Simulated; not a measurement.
Q: The mean radii <r> (bohr) of the occupied orbitals of an atom or ion are listed with their occupations. Method: scalar-relativistic Kohn-Sham, LDA (Slater exchange, Perdew-Wang correlation), spin-unpolarised, spherical densities, finite nucleus; Fermi nuclear charge, rms radius of each element as measured or else 0.836 A^(1/3) + 0.57 fm; computed with a radial shooting solver on a logarithmic mesh with Libxc functionals.

orbital  occ.      <r>
1s          2  0.01088
2s          2  0.04561
2p          6  0.04466
3s          2   0.1184
3p          6   0.1263
3d         10   0.1160
4s          2   0.2532
4p          6   0.2798
4d         10   0.2888
4f         14   0.2763
5s          2   0.5056
5p          6   0.5792
5d         10   0.6616
6s          2    1.080
6p          6    1.365
5f         14   0.8620
7s          2    2.780
6d          3    2.152

Name the element and its charge.

A: Z = 106, seaborgium, charge +1: Sg+ in [Rn] 5f14 6d3 7s2. The 1s radius gives Z: for a bare nucleus <r> = (2 gamma + 1)/(2Z) with gamma = sqrt(1 - (Z/c)^2), 0.0107 bohr for Z = 106, and screening makes it slightly larger (0.01088 here). The occupations add up to 105, and the charge is Z minus that.

The run behind this took 0.18 s on one thread (processor not recorded).
